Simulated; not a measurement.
One change: `CC(C)I` becomes `CC(C)Br`.

PBE0-D4/def2-TZVP geometries, multiplicity 1.

Elements past krypton have def2 core potentials. Scalar relativity is left out up to krypton.

```
                                      property  `CC(C)I`
size of the dipole moment (PBE/def2-TZVPP) / D      2.16
         HOMO energy (ωB97M-V/def2-TZVPP) / eV     -9.33
          HOMO–LUMO gap (PBE0/def2-TZVPP) / eV      6.43
zero-point energy (PBE0-D4/def2-TZVP) / kJ/mol     246.1
         LUMO energy (ωB97M-V/def2-TZVPP) / eV      1.22
         HOMO–LUMO gap (B3LYP/def2-TZVPP) / eV      5.95
```

Q: What does the change do to each property? (An estimate is asked.)

A: the program gave:
```
                                      property  `CC(C)Br`  shift
size of the dipole moment (PBE/def2-TZVPP) / D       2.21   0.05
         HOMO energy (ωB97M-V/def2-TZVPP) / eV     -10.05  -0.72
          HOMO–LUMO gap (PBE0/def2-TZVPP) / eV       7.92   1.49
zero-point energy (PBE0-D4/def2-TZVP) / kJ/mol      247.3    1.2
         LUMO energy (ωB97M-V/def2-TZVPP) / eV       2.15   0.93
         HOMO–LUMO gap (B3LYP/def2-TZVPP) / eV       7.38   1.43
```

With PBE0 the HOMO falls by 0.63 eV and the LUMO rises by 0.86 eV, so the gap widens by about 1.49 eV. PBE moves the HOMO by -0.48 eV and ωB97M-V by -0.72 eV. Dipoles are sizes alone; their direction can turn.

B3LYP here is the variant with VWN-RPA as its local correlation; programs differ in this.

Spin–orbit coupling is left out; it splits and shifts lone-pair levels of the heavy atoms by tenths of an eV.

Positive LUMOs are unbound, so they and the gaps depend on the basis.

Wall-clock times of runs on species here (11 atoms): PBE0-D4/def2-TZVPP single point (2 runs), 2.2 to 3 s each; B97M-V/def2-TZVPP single point (2 runs), 8 to 10 s each; wB97M-V/def2-TZVPP single point (2 runs), 9 to 12 s each; PBE0-D4/def2-TZVP relaxation (2 runs), 19 s each; PBE0-D4/def2-TZVP vibrational analysis (2 runs), 2 to 2.5 min each. They ran on 4 threads of Arm Neoverse V1 or Arm Neoverse V2. The hosts were shared, and the program was a development build.
